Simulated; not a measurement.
Stretching the Bi1–H2 bond in BiFH2 (SMILES [F][BiH2]) (multiplicity 1 held, fragments rigid). Energies count from the point at 1.806 Å.
Geometry at that point (charge 0, multiplicity 1):
```xyz
4

Bi    -0.0977    -0.1152     0.1228
H     -1.5778     0.1833    -0.8682
H      0.3239    -1.5108    -0.9431
F      1.0407     1.2094    -0.9316
```

| level | energy at R = 5.779 Å (kJ/mol) | cost |
|---|---|---|
| U-HF/def2-SVP | 167.5 | - |
| U-MP2/def2-SVP | 225.9 | - |
| R-SCS-MP2/def2-SVP | 230.2 | - |
| U-SCS-MP2/def2-SVP | 235.2 | - |
| R-CCSD/def2-SVP | 273.4 | - |
| U-CCSD/def2-SVP | 240.0 | - |
| U-CCSD(T)/def2-SVP | 241.2 | - |
| R-CCSDT/def2-SVP | 244.2 | - |
| R-CCSDT(Q)/def2-SVP | 240.7 | - |
| CASSCF(2,2)/def2-SVP | 223.5 | - |
| SC-NEVPT2 on CASSCF(2,2)/def2-SVP | 233.4 | ×1 |
| FIC-NEVPT4(SD) on CASSCF(2,2)/def2-SVP | 240.5 | ×1 |
| FIC-MRCISD on CASSCF(2,2)/def2-SVP | 241.5 | - |
| FIC-MRCISD+Q on CASSCF(2,2)/def2-SVP | 242.8 | ×1 |

The rows run from 167.5 (U-HF/def2-SVP) to 273.4 kJ/mol (R-CCSD/def2-SVP). R-CCSD ends too high here because a single closed-shell reference cannot describe the broken bond: its value is a failure of the method, not the bond's true energy (U-CCSD(T) gives 241.2 and FIC-MRCISD+Q 242.8 kJ/mol). In def2-SVP the value moves U-HF 167.5, U-MP2 225.9, U-CCSD 240.0, U-CCSD(T) 241.2, a shift of 73.6 from U-HF to U-CCSD(T).

Restricted levels (R-, RO-) in cc, def2 and unpolarised 6-31G sets keep to the state of the molecule at rest. Unrestricted levels (U-) break spin symmetry where that is lower. Active spaces are followed from a long bond inwards. Levels need not reach the same state.

Cores are frozen in the correlated methods. Filled d and f shells under p-block atoms count as core.

Doubts at one or more of the structures used: a spin-contaminated determinant (U-HF/def2-SVP, U-MP2/def2-SVP, U-SCS-MP2/def2-SVP, U-CCSD/def2-SVP, U-CCSD(T)/def2-SVP); a restricted determinant that unrestricted orbitals would lower (R-SCS-MP2/def2-SVP, R-CCSD/def2-SVP, R-CCSDT/def2-SVP, R-CCSDT(Q)/def2-SVP); other coupled-cluster roots lie near (R-CCSD/def2-SVP, R-CCSDT/def2-SVP, R-CCSDT(Q)/def2-SVP); T1 above 0.05 (R-CCSD/def2-SVP, R-CCSDT/def2-SVP, R-CCSDT(Q)/def2-SVP).

Codes used: the program with Gaussian orbitals. Each number belongs to the level named beside it. In def2 rows elements past Kr take small-core potentials, without spin–orbit coupling.

Costs are rough ratios of core time to FIC-NEVPT4(SD) on CASSCF(2,2)/def2-SVP (about 1.6 s over the structures, on one shared machine); a dash marks a level with no comparable run of its own.
